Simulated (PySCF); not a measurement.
Order these species by their calculated properties.

Species are written as SMILES; each is one conformer at its optimised geometry, gas phase, non-relativistic unless stated; the electronic structure was computed with PySCF and density fitting.

The conformers computed, where there is a choice (atom-mapped SMILES and torsion angles):
- `[F:1][CH2:2][C@@H:3]([SiH2:4])[CH2:5][SiH3:6]`: F1–C2–C3–Si4 -53°, C2–C3–C5–Si6 -179°
- `[CH3:1][CH2:2][CH2:3][N:4][SiH2:5][PH2:6]`: C1–C2–C3–N4 -69°, C2–C3–N4–Si5 151°, C3–N4–Si5–P6 -90°, H–P6–Si5–N4 -51°, H–P6–Si5–N4 42°
- `[N:1]#[C:2][Si@@H:3]([NH:4])[SiH2:5][CH2:6][F:7]`: C2–Si3–Si5–C6 -62°, Si3–Si5–C6–F7 -177°, H–N4–Si3–C2 -157°
- `[N:1]#[C:2][Si:3]([NH2:4])[SiH2:5][CH2:6][F:7]`: C2–Si3–Si5–C6 180°, Si3–Si5–C6–F7 46°, H–N4–Si3–C2 -29°, H–N4–Si3–C2 177°
- `[CH3:1][SiH2:2][CH2:3][C@H:4]([F:5])[SiH2:6]`: C1–Si2–C3–C4 -62°, Si2–C3–C4–F5 -54°
- `[CH3:1][SiH:2][CH2:3][C@@H:4]([F:5])[SiH3:6]`: C1–Si2–C3–C4 62°, Si2–C3–C4–F5 54°

The conformers of `FC[C@@H]1CO[SiH][C@H]1F` [doublet state] and `FC[C@H]1CO[SiH2][C]1F` [doublet state] aren't listed.

(1) Rank by smallest rotational constant, lowest first (GFN2-xTB).
A. `N#C[Si@@H]([NH])[SiH2]CF` [radical]
B. `C([N][SiH2]P)CC` [radical]
C. `FC[C@@H]([SiH2])C[SiH3]` [radical]
D. `N#C[Si](N)[SiH2]CF` [radical]

(2) Rank by isotropic g value, highest first (unrestricted B3LYP/pcH-1, mean-field spin–orbit at GFN2-xTB geometries).
A. `[SiH2](C)C[C@@H]([SiH2])F` [radical]
B. `c1cc([C]=C)ccc1` [radical]
C. `CCC[N][SiH2]P` [radical]
D. `N#C[Si@@H]([NH])[SiH2]CF` [radical]
E. `FC[C@H]1CO[SiH2][C]1F` [radical]
F. `FC[C@@H]1CO[SiH][C@H]1F` [radical]
G. `C[SiH]C[C@@H](F)[SiH3]` [radical]

(3) Give the two extremes of that set as shifts from the free-electron value 2.002319.

## Answers

(1) D (0.778 GHz), A (0.891 GHz), B (0.964 GHz), C (1.052 GHz).

(2) D (2.00513), C (2.00483), E (2.00409), G (2.00350), A (2.00317), F (2.00268), B (2.00235).

(3) `C=[C]c1ccccc1` [doublet state]: +30 ppm; `N#C[Si@@H]([NH])[SiH2]CF` [doublet state]: +2810 ppm.

Run times: 9 timed runs behind this (inputs of 13 to 17 atoms) needed 61 s to 2.2 min of wall time each (median 78 s), on one thread of various Arm Neoverse and Intel Xeon processors. The hosts were shared with other jobs.
